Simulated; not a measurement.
`CBNC` + `NBO` → `CNBO` + `BNC`  (substitution at a C–B bond)

Calculated with an electronic-structure code (gas phase, PBE0-D4/def2-TZVP geometries, no zero-point term in ΔE). CCSD(T)/CBS adds triple-zeta CCSD(T) − MP2 to the extrapolated MP2 energy (def2 sets, frozen cores). This one scheme is used for every species. Functionals use def2-TZVPP. HSE06 is defined as in plane-wave codes. One conformer a species, not always the lowest.

(1) Is it downhill or uphill in electronic energy at CCSD(T)/CBS, and by how much? (Estimate.)

(2) What do these levels give: revPBE-D4, r2SCAN-D4, B97M-V, revPBE, PBE0, HSE06, BHLYP, LC-ωPBE, RPA@PBE/def2-TZVPP, MP2/def2-TZVPP, CCSD/def2-TZVPP, SCS-MP2/def2-QZVPP? (Best estimate.)

Largest T1 diagnostic among the species: 0.012.

Results:

(1) The program gave: Uphill: ΔE = +18.8 kcal/mol.

(2) Computed: revPBE-D4 18.1, r2SCAN-D4 19.5, B97M-V 20.3, revPBE 18.3, PBE0 18.8, HSE06 18.8, BHLYP 18.2, LC-ωPBE 18.9, RPA@PBE/def2-TZVPP 16.5, MP2/def2-TZVPP 19.1, CCSD/def2-TZVPP 18.3, SCS-MP2/def2-QZVPP 18.2 kcal/mol.

Leaving LDA and LC-ωPBE aside and taking each functional with its dispersion term where it has one, the values, not all of them listed here, spread over 2.7 kcal/mol, from BLYP-D4 to B97M-V. In def2-TZVPP, CCSD(T) changes the Hartree–Fock value by +0.9 kcal/mol (the triples alone add −0.0 kcal/mol) and MP2 changes it by +1.7 kcal/mol. At CCSD(T), def2-SVP lies −2.9 kcal/mol from the extrapolated value and def2-TZVPP −0.5 kcal/mol.

Wall-clock times of runs on species here (7 to 12 atoms): LC-wPBE/def2-TZVPP single point (3 runs), 0.85 to 1.6 s each; PBE0-D4/def2-TZVP vibrational analysis (4 runs), 28 s to 3.1 min each. They ran on 2 to 4 threads of AMD EPYC 9B45 or Arm Neoverse V2 (where recorded). Some hosts were shared, so the times are rough. The program was a development build.
